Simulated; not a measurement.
`O[BH][SbH2]` + `C=CS` → `C=CSBO` + stibine  (cleavage of the B–Sb bond)

Computed with an electronic-structure code on PBE0-D4/def2-TZVP structures; ΔE is electronic, products minus reactants. CCSD(T)/CBS is the MP2 limit (def2-TZVPP, def2-QZVPP) plus CCSD(T) − MP2 in def2-TZVPP, frozen cores. This one scheme is used for every species. Elements past krypton have def2 core potentials. For Sb outer-core shells are correlated without core-valence functions, which leaves a few kJ/mol of doubt a bond. One conformer a species, not always the lowest.

| species | CCSD(T)/CBS(def2) energy (Eh) |
| --- | --- |
| `O[BH][SbH2]` | -342.41037 |
| `C=CS` | -476.25541 |
| `C=CSBO` | -576.90382 |
| `[SbH3]` | -241.78682 |

Problem. Work out ΔE.

Solution. ΔE = (-576.90382) + (-241.78682) − (-342.41037) − (-476.25541) = -0.02486 Eh = -65.3 kJ/mol.

Largest T1 diagnostic among the species: 0.015.

The D4 term adds −3.2 kJ/mol with B3LYP and −1.9 kJ/mol with PBE0; it sums over pairs of atoms, weighted by their polarisabilities, and B3LYP, whose exchange is more repulsive, gets the larger term.

B3LYP here is the variant with VWN-RPA as its local correlation; programs differ in this.

Wall times of runs on species here (4 to 10 atoms): PBE0-D4/def2-TZVPP single point (4 runs), 0.35 to 2.6 s each; CCSD(T)/def2-QZVPP single point (2 runs), 8.5 s to 5.6 min each. They ran on 2 to 4 threads of Arm Neoverse V1 or Intel Xeon Platinum 8488C (where recorded). Some hosts were shared with other jobs. The program was a development build.
